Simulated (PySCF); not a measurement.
# Dipole moment and polarisability of BCl2Me

Species: BCl2Me, CH3BCl2.
Structure used (PBE0-D3(BJ)/def2-SVP), in Å, numbered top down from 1:
```xyz
7
CH3BCl2 angstrom
B      0.3940    0.6934    0.0141
Cl     2.1498    0.7253    0.0152
Cl    -0.4456    2.2330   -0.0655
C     -0.3837   -0.6550    0.0340
H     -0.4534   -1.0155   -1.0088
H     -1.4101   -0.5485    0.4109
H      0.1489   -1.4327    0.6001
```

Level: wB97X-D/def2-SVPD (PySCF), static field, nuclei fixed, core orbitals frozen in the response. The polarisability tensor in these axes (au):

```
x   60.87 -2.75  0.46
y   -2.75 57.99 -0.29
z    0.46 -0.29 42.27
```

Give the principal values, the mean and the anisotropy Δα = √{½[(α1 − α2)² + (α2 − α3)² + (α1 − α3)²]}.

Principal values 42.26, 56.33 and 62.54 au; mean 53.71 au = 7.96 Å³ = 8.86 × 10⁻⁴⁰ C²·m²/J; Δα = 18.00 au (34 % of the mean).

What is the dipole moment, and where does it point?

(-0.77, -1.35, -0.02) D, 1.56 D in size, pointing from the negative to the positive side. Measured along this direction, the outermost atoms are Cl3 and Cl2 at the negative end and H6, H7 and H5 at the positive end.

Find the Langevin capture rate constant for NO+ (29.998 u) meeting this molecule (95.970 u), k = 2.342 × 10⁻⁹ cm³/s × √(α in Å³ / reduced mass in u).

The reduced mass is 22.85 u, so k = 1.38 × 10⁻⁹ cm³/s. The formula leaves out the permanent dipole, which adds to the capture rate.

Along which axes do the principal values lie, and how far do the nuclei extend along each?

Largest value along (0.86, -0.52, 0.03), where the nuclei span 3.00 Å; middle along (0.52, 0.86, 0.00), 2.93 Å; least along (-0.02, 0.01, 1.00), 1.59 Å. 

What molar refraction does this α imply?

Lorentz–Lorenz: R = (4π/3)N_A α = 2.5225 cm³/(mol·Å³) × 7.96 Å³ = 20.1 cm³/mol, in the limit of long wavelengths.

Give the eigenvalues of the traceless quadrupole moment Θ = ½Σq(3rr − r²1), origin at the centre of nuclear charge.

-2.59, 1.02, 1.56 D·Å. The values depend on the origin, since the dipole doesn't vanish. The electronic extent ⟨r²⟩ about the same centre is 544 bohr², a root-mean-square distance of 1.78 Å for the 48 electrons.

Refractivity n − 1 of an ideal gas of it at 350 K and 1 atm, from the electronic α?

N = p/kT = 2.0968 × 10¹⁹ cm⁻³, so n − 1 = 2π × N × 7.96 × 10⁻²⁴ cm³ = 1049 × 10⁻⁶ at long wavelengths.

Isolated species at its PBE0-D3(BJ)/def2-SVP geometry, gas phase.

The run behind these numbers computed excited states as well. Time: 6.2 s wall. Hardware: one thread, x86-64 server, no GPU, on a shared host.
